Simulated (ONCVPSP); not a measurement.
# PBE ONCV dataset for Bi (Z = 83), scalar-relativistic all-electron reference.

```json
{
 "Element": "bismuth (Bi)",
 "Generator": "ONCVPSP 4.0.1",
 "Type": "optimised norm-conserving Vanderbilt (ONCV)",
 "Functional": "PBE",
 "Relativity": "scalar-relativistic",
 "Frozen core": "[Xe] 4f14 5d10",
 "Valence charge": "5",
 "Reference configuration": "6s1 6p4",
 "Partial waves": "6s: rc 1.45 bohr, ncon 5, nbas 8, qcut 4.3 1/bohr, 2 projectors, debl 3.5 Ha; 6p: rc 2.10 bohr, ncon 4, nbas 8, qcut 3.3 1/bohr, 2 projectors, debl 1.1 Ha; d scattering state at 0.09 Ha: rc 2.25 bohr, ncon 4, nbas 8, qcut 4.3 1/bohr, 1 projector",
 "Local potential": "polynomial inside 1.45 bohr (lpopt 3, dvloc0 0 Ha)",
 "Core correction": "Teter function, fcfact 5.25, rcfact 1.6"
}
```

All-electron outer shells of the reference configuration (PBE, scalar-relativistic, ld1.x):

| shell | level (eV) | outermost node (bohr) | outermost maximum (bohr) |
| --- | --- | --- | --- |
| 5p | -97.60 | 0.48 | 0.86 |
| 5d | -28.70 | 0.51 | 1.03 |
| 6s | -15.50 | 0.98 | 1.86 |
| 6p | -5.24 | 1.14 | 2.41 |

Task: Does the generator finish with these settings?

Result: No. ONCVPSP 4.0.1 stopped with "optimize: ERROR ps0norm > uunorm, code will stop": the continuity conditions at rc already need more norm inside rc than the all-electron wave has, so norm conservation cannot be met. It happened in the s channel.

Timing: the ONCVPSP run behind this lasted 0.4 s of wall time on one thread (processor not recorded).
